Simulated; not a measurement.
Sg II, 105 electrons, occupied as [Rn] 5f14 6d3 7s2 (the NIST ground configuration). All-electron calculation, Dirac Kohn-Sham, BLYP, spin-unpolarised, spherical densities, finite nucleus; open shells fill j = l - 1/2 first; Fermi nuclear charge, rms radius 5.97 fm (estimated from 0.836 A^(1/3) + 0.57 fm). Program: a radial shooting solver on a logarithmic mesh with Libxc functionals.

Unscreened Slater integrals over Kohn-Sham orbitals (eV). Large and small components are both included. Empty in this configuration: 6d5/2.

\begin{tabular}{lr}
integral & value \\ \hline
F0(6d3/2,6d3/2) & 11.745 \\
F2(6d3/2,6d3/2) & 6.1265 \\
F0(6d3/2,7s1/2) & 9.7128 \\
G2(6d3/2,7s1/2) & 3.5362 \\
F0(6d3/2,5f7/2) & 14.849 \\
F2(6d3/2,5f7/2) & 4.3999 \\
G3(6d3/2,5f7/2) & 1.5714 \\
G5(6d3/2,5f7/2) & 1.2147 \\
F0(6d3/2,5f5/2) & 14.897 \\
F2(6d3/2,5f5/2) & 4.2839 \\
G1(6d3/2,5f5/2) & 1.7797 \\
G3(6d3/2,5f5/2) & 1.4577 \\
F0(6d3/2,6d5/2) & 11.306 \\
F2(6d3/2,6d5/2) & 5.8647 \\
G2(6d3/2,6d5/2) & 5.8400 \\
G4(6d3/2,6d5/2) & 3.8484 \\
F0(7s1/2,7s1/2) & 8.6876 \\
F0(7s1/2,5f7/2) & 11.065 \\
G3(7s1/2,5f7/2) & 0.50924 \\
F0(7s1/2,5f5/2) & 11.088 \\
G3(7s1/2,5f5/2) & 0.48660 \\
F0(7s1/2,6d5/2) & 9.4926 \\
G2(7s1/2,6d5/2) & 3.8465 \\
F0(5f7/2,5f7/2) & 28.127 \\
F2(5f7/2,5f7/2) & 14.122 \\
F4(5f7/2,5f7/2) & 9.3119 \\
F6(5f7/2,5f7/2) & 6.8768 \\
F0(5f7/2,5f5/2) & 28.507 \\
F2(5f7/2,5f5/2) & 14.314 \\
F4(5f7/2,5f5/2) & 9.4431 \\
G2(5f7/2,5f5/2) & 14.281 \\
G4(5f7/2,5f5/2) & 9.4247 \\
G6(5f7/2,5f5/2) & 6.9630 \\
F0(5f7/2,6d5/2) & 13.930 \\
F2(5f7/2,6d5/2) & 3.8269 \\
F4(5f7/2,6d5/2) & 1.8638 \\
G1(5f7/2,6d5/2) & 1.5294 \\
G3(5f7/2,6d5/2) & 1.2600 \\
G5(5f7/2,6d5/2) & 0.98205 \\
F0(5f5/2,5f5/2) & 28.903 \\
F2(5f5/2,5f5/2) & 14.529 \\
F4(5f5/2,5f5/2) & 9.5928 \\
F0(5f5/2,6d5/2) & 13.969 \\
F2(5f5/2,6d5/2) & 3.7194 \\
F4(5f5/2,6d5/2) & 1.7829 \\
G1(5f5/2,6d5/2) & 1.3813 \\
G3(5f5/2,6d5/2) & 1.1651 \\
G5(5f5/2,6d5/2) & 0.91520 \\
F0(6d5/2,6d5/2) & 10.917 \\
F2(6d5/2,6d5/2) & 5.6722 \\
F4(6d5/2,6d5/2) & 3.7308 \\
\end{tabular}

Cost: the run behind this needed 0.28 s of wall time on one thread (processor not recorded).
